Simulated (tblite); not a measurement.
Species: C₆H₅O (doublet state).
Bonds: O1–C2, C2–C3 (aromatic), C3–C4 (aromatic), C4–C5 (aromatic), C5–C6 (aromatic), C6–C7 (aromatic), C2–C7 (aromatic). Hydrogens: H8 on O1; H9 on C3; H10 on C4; H11 on C6; H12 on C7.

Structure optimised with GFN2-xTB, isolated species. This method treats the open shell by occupation alone, without spin polarisation.

**Question.** List the bond lengths, angles and torsions at this level.

**Answer.** 
| bond | length (bohr) |
| --- | --- |
| O1–C2 | 2.577 |
| C2–C3, C2–C7 | 2.628 |
| C3–C4, C6–C7 | 2.629 |
| C4–C5, C5–C6 | 2.577 |
| O1–H8 | 1.823 |
| C3–H9, C7–H12 | 2.042 |
| C4–H10, C6–H11 | 2.039 |

Bonds in one row agree within 0.02 bohr and their mean is given. A selection of angles:
| angle | degrees |
| --- | --- |
| C2–O1–H8 | 109.7 |
| O1–C2–C3 | 117.8 |
| O1–C2–C7 | 121.6 |
| C3–C2–C7 | 120.5 |
| C2–C3–C4 | 119.7 |
| C2–C3–H9 | 119.1 |
| C4–C3–H9 | 121.1 |
| C3–C4–C5 | 117.6 |
| C3–C4–H10 | 120.2 |
| C5–C4–H10 | 122.2 |
| C4–C5–C6 | 124.9 |
| C6–C7–H12 | 120.0 |

Torsions: H8–O1–C2–C3 180° (antiperiplanar).

The 6-membered ring C2–C3–C4–C5–C6–C7 has internal angles of 117.5° to 124.9°; it is planar, 0.00 Å rms from its mean plane, widest ring torsion 0°. C2 (carbon bonded to 2 C and O) is planar (angles 121.6°, 120.5° and 117.8°, sum 360.0°, 0.00 Å off the plane of its three neighbours). The 7 heavy atoms lie in one plane (0.000 Å rms). Of the pairs four or more bonds apart, H8···H12 is among the closest relative to their van der Waals radii: 2.27 Å, 95 % of the sum of Bondi's values. C5 (carbon bonded to 2 C) is bent (angle 124.9°). C4 (carbon bonded to 2 C and H) is planar (angles 122.2°, 120.2° and 117.6°, sum 360.0°, 0.00 Å off the plane of its three neighbours). The 6 C–C bonds span 1.363 Å (C5–C6, aromatic) to 1.393 Å (C6–C7, aromatic), a spread of 0.030 Å.

Point group: Cs (every atom within 0.08 Å of its image). Its GFN2-xTB frequencies are all real (lowest 233 cm⁻¹). Torsions: H–O1–C2–C3 180°.

One conformer stands for the species.

These are computed values.

Wall-clock times with 12 atoms in the input: GFN2-xTB geometry optimisation, 0.06 s; GFN2-xTB harmonic vibrations run, 0.25 s. They ran on one thread of Arm Neoverse V1. This isn't a like-for-like benchmark. The hosts were shared with other jobs.
